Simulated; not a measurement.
Computed with an electronic-structure code on PBE0-D4/def2-TZVP structures; ΔE is electronic, products minus reactants. CCSD(T)/CBS is the MP2 limit (def2-TZVPP, def2-QZVPP) plus CCSD(T) − MP2 in def2-TZVPP, frozen cores. This one scheme is used for every species. DFT in def2-TZVPP. B3LYP here is the variant with VWN-RPA as its local correlation; programs differ in this. Scalar relativity is left out up to krypton. One conformer a species, not always the lowest. Close contacts that the SMILES don't draw, and that count in the energies: Zn···N 2.48 Å in `NC[CH2][ZnH]`.

Consider the ligand exchange at a Zn–C bond: `NC[CH2][ZnH]` + H–F → `[F][ZnH]` + `CCN`.

```tsv
level	ΔE (kJ/mol)
B97M-V	-110.3
B3LYP-D4	-106.6
r2SCANh	-102.8
RPA@PBE/def2-TZVPP	-93.8
HF/def2-SVP	-119.9
HF/def2-TZVPP	-130.1
MP2/def2-QZVPP	-94.0
SCS-MP2/def2-QZVPP	-104.0
```

(1) What does CCSD(T)/CBS give? (Estimate.)

(2) What do rigid-rotor, harmonic-oscillator terms from PBE0-D4/def2-TZVP frequencies (298.15 K, 1 bar) make of the CCSD(T)/CBS value? (Estimate.)

Largest T1 diagnostic among the species: 0.018.

Results:

(1) Computed: -98.1 kJ/mol. The listed levels differ from it by -12.2, -8.5, -4.7, 4.3, -21.8, -32.0, 4.1, -5.9 kJ/mol.

(2) Computed: ΔZPE = +7.8 kJ/mol, ΔH = -92.7 kJ/mol, ΔS = 10 J/(mol·K), ΔG = -95.7 kJ/mol.

From r2SCAN to r2SCAN0 (25 % exact exchange), in def2-TZVPP and without D4, ΔE moves by +3.2 kJ/mol. In def2-TZVPP, CCSD(T) changes the Hartree–Fock value by +36.9 kJ/mol (the triples alone add +5.5 kJ/mol) and MP2 changes it by +40.9 kJ/mol.

CCSD(T)/CBS has its own doubt, a few kJ/mol, so smaller differences from it don't rank the levels.

Wall-clock times of runs on species here (2 to 11 atoms): CCSD(T)/def2-SVP single point (2 runs), 0.15 to 1.2 s each on 2 threads; B3LYP-D4/def2-TZVPP single point (4 runs), 0.25 to 6.5 s each on 2 to 4 threads; PBE0-D4/def2-TZVP relaxation (4 runs), 0.76 to 35 s each on 2 to 4 threads; PBE0-D4/def2-TZVP vibrational analysis (4 runs), 1.2 s to 2.6 min each on 2 to 4 threads. They ran on AMD EPYC 7R13 or virtual AMD Turin (where recorded). Some hosts were shared with other jobs. The program was a development build.
